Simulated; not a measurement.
All-electron atom: Sg II in [Rn] 5f14 6d3 7s2. Method: scalar-relativistic Kohn-Sham, OLYP, spin-polarised, spherical densities, finite nucleus; open shells are filled with parallel spins first (spin-orbit coupling, left out, can overturn this in heavy ions); Fermi nuclear charge, rms radius 5.97 fm (estimated from 0.836 A^(1/3) + 0.57 fm); computed with a radial shooting solver on a logarithmic mesh with Libxc functionals.

Normalised radial functions P(r) = r R(r), r in bohr:

```
   r/bohr * 7s down (the largest magnitude, 0.664, reaches the edge; | marks zero)
 0.001743                             | *
   0.0024                             | *
 0.003332                             | *
 0.004588                             | *
 0.006369                             | *
 0.008842                             |*
  0.01218                             *
   0.0169                           * |
  0.02346                          *  |
  0.03231                          *  |
  0.04486                            *|
  0.06227                             |  *
  0.08575                             |    *
    0.119                             |*
   0.1639                        *    |
   0.2276                        *    |
   0.3159                             |   *
   0.4351                             |        *
   0.6039                          *  |
   0.8384                *            |
    1.155                       *     |
    1.603                             |             *
    2.225                             |                          *
    3.064                             |                        *
    4.253                             |             *
    5.858                             |    *
    8.131                             |*
    11.29                             *
```

7s down: eigenvalue -12.813 eV, 6 radial nodes at r = 0.0116, 0.0496, 0.129, 0.278, 0.572, 1.28 bohr, <r> = 2.88 bohr, 90 % of the charge inside 4.21 bohr.

Run time: the run behind this took 0.53 s of wall time on one thread of Arm Neoverse N1. The host was shared, so the time is rough.
